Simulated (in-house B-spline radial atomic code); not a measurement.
Cf: [Rn] 5f10 7s1 8d1 (an excited or competing configuration)

All numbers are computed (Dirac-Hartree-Fock, average of configuration; Fermi nucleus of rms radius 5.84348 fm) with a radial B-spline atomic code at the basis-set limit, not measured.

Effective charges: Z_r = [3n² - l(l+1)]/(2<r>) from the radius, Z_e = n√(-2ε) from the energy, and Slater's rules. Values are occupation-weighted means over j. An effective charge above Z reflects the relativistic contraction of the inner shells.

```tsv
shell	electrons	ε (eV)	<r> (bohr)	Z_r	Z_e	Slater
1s	2	-135980	0.0124	120.96	99.97	97.70
2s	2	-26231	0.05115	117.31	87.82	93.85
2p	6	-21813	0.04843	103.25	80.08	93.85
3s	2	-6847.7	0.1335	101.13	67.30	86.75
3p	6	-5604.2	0.1382	90.48	60.89	86.75
3d	10	-4404	0.1279	82.07	53.97	76.85
4s	2	-1859	0.2885	83.18	46.76	70.25
4p	6	-1441.8	0.3105	74.08	41.18	70.25
4d	10	-990.23	0.3238	64.85	34.12	58.85
4f	14	-558.41	0.3156	57.04	25.63	47.45
5s	2	-443.2	0.5942	63.11	28.54	40.35
5p	6	-306.39	0.6655	54.84	23.73	40.35
5d	10	-150.56	0.7792	44.28	16.63	26.85
6s	2	-72.365	1.328	40.68	13.84	11.75
6p	6	-36.947	1.648	32.17	9.89	11.75
5f	10	-15.923	1.17	26.92	5.41	16.85
7s	1	-9.95	3.813	19.28	5.99	3.20
8d	1	-0.69279	26.5	3.51	1.81	1.00
```

The least bound orbital is 8d5/2 at -0.6898 eV, and it is also the most diffuse (<r> = 26.63 bohr).

Spin-orbit splittings of the orbital energies (j = l + 1/2 above j = l - 1/2 when positive): 2p 5271 eV, 3p 1246 eV, 3d 241.4 eV, 4p 339.1 eV, 4d 61.23 eV, 4f 16.58 eV, 5p 85.38 eV, 5d 13.11 eV, 6p 14.37 eV, 5f 1.735 eV, 8d 0.007414 eV.

For the 1s electron the small component carries 14.8 % of the norm, the zero-frequency Breit interaction raises the level by 639.2 eV, self-energy by 455.3 eV, and vacuum polarisation lowers it by 125.2 eV.

The density falls to 0.001 bohr⁻³ at 4.498 bohr; Σ<r²> = 870.16 bohr² gives, by the non-relativistic formula and without the paramagnetism of open shells, a Langevin diamagnetic susceptibility of -689.2×10⁻⁶ cm³/mol.

The calculation behind this took 4.7 s on one thread (processor not recorded).
